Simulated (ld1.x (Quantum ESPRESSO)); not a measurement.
**PBE ultrasoft dataset for radium (Ra), scalar-relativistic all-electron reference.**

| Quantity | Value |
| --- | --- |
| Element | Ra |
| Generator | ld1.x (Quantum ESPRESSO) 7.5 |
| Type | ultrasoft |
| Functional | PBE |
| Relativity | scalar-relativistic |
| Frozen core | [Xe] 4f14 5d10 |
| Valence charge | 10 |
| Reference configuration | 6s2 6p6 6d0 7s2 7p0 |
| Partial waves | 6s (bound): rcut 3.05, rcutus 3.20 bohr; 7s (bound): rcut 3.05, rcutus 3.20 bohr; 6p (bound): rcut 3.05, rcutus 3.95 bohr; 7p (bound, empty): rcut 3.05, rcutus 3.95 bohr; 6d (bound, empty): rcut 4.30, rcutus 4.65 bohr; 6d channel at 0.85 Ry: rcut 4.30, rcutus 4.65 bohr |
| Local potential | all-electron potential smoothed inside 2.90 bohr (lloc = -2) |
| Core correction | Bessel-smoothed model core, default radius (core density twice the valence density) |
| Augmentation charge | PSQ, inside the norm-conserving radii |

- Cutoffs needed: 8 Ry and 10 Ry (the cutoffs (Ry, on a coarse ladder) from which the occupation-weighted sum of valence levels, in a spherical-Bessel basis at the reference potential, stays within 10 and 1 mRy of its value at 400 Ry)
- Ghost test: no extra level below or beside the all-electron valence levels (s, p, d, f tested) (spherical-Bessel basis up to 400 Ry, 20 bohr box)
- Configuration tests: test run stopped at test 1 of 7 (negative rho)
- Lowest eigenvalue of the overlap operator: 0.03 (s channel)
- Density cutoff estimated by the generator: 35 Ry

The calculation behind this took 1.1 s of wall time on one thread (processor not recorded).
